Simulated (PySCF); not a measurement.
An equivalent PySCF input for Rn³⁺ (radon, charge +3), [Xe] 4f14 5d10 6s2 6p3, high-spin 4S determinant, with a scalar-relativistic core potential:

```python
from pyscf import gto, scf, dft, mp, cc
import basis_set_exchange as bse
txt = bse.get_basis("aug-cc-pVQZ-PP", elements=["Rn"], fmt="nwchem", header=False)
cut = txt.index("\nECP")
mol = gto.M(atom="Rn 0 0 0", charge=3, spin=3, symmetry="D2h",
            basis=gto.basis.parse(txt[:cut]),
            ecp={"Rn": gto.basis.parse_ecp(txt[cut:])})
mf = dft.UKS(mol, xc="HYB_MGGA_XC_R2SCAN0")
mf.irrep_nelec = {'Ag': (4, 4), 'B1g': (1, 1), 'B2g': (1, 1), 'B3g': (1, 1), 'B1u': (2, 1), 'B2u': (2, 1), 'B3u': (2, 1)}
mf.kernel()
```

It reaches the same state as the run whose output follows, with an energy that differs only through the grid. The run itself started from symmetry-adapted Hartree-Fock orbitals and held the occupation by maximum overlap, on a logarithmic radial grid, so the iterations belong to that start.

```
SCF conv_tol = 1e-09
number electrons alpha = 13  beta = 10
XC functionals = HYB_MGGA_XC_R2SCAN0
    M. Bursch, H. Neugebauer, S. Ehlert, and S. Grimme.,  J. Chem. Phys. 156, 134105 (2022)
cycle= 1 E= -286.560404012466  delta_E= -0.00333  |g|= 0.0107  |ddm|= 0.41
cycle= 2 E= -286.56043110169  delta_E= -2.71e-05  |g|= 0.00458  |ddm|= 0.0197
cycle= 3 E= -286.560434799516  delta_E= -3.7e-06  |g|= 0.00055  |ddm|= 0.0113
cycle= 4 E= -286.560434872726  delta_E= -7.32e-08  |g|= 2.34e-05  |ddm|= 0.0012
cycle= 5 E= -286.560434873061  delta_E= -3.34e-10  |g|= 1.31e-06  |ddm|= 0.00011
converged SCF energy = -286.560434873061  <S^2> = 3.7521426  2S+1 = 4.0010712
```

Energies and moments cover only the electrons outside the core potential. Spin-orbit coupling, which splits the p, d and f shells strongly at this Z, is absent. Spin-orbit coupling is strong in this species (close to jj coupling), so the high-spin LS determinant is a model state, not a physical level.
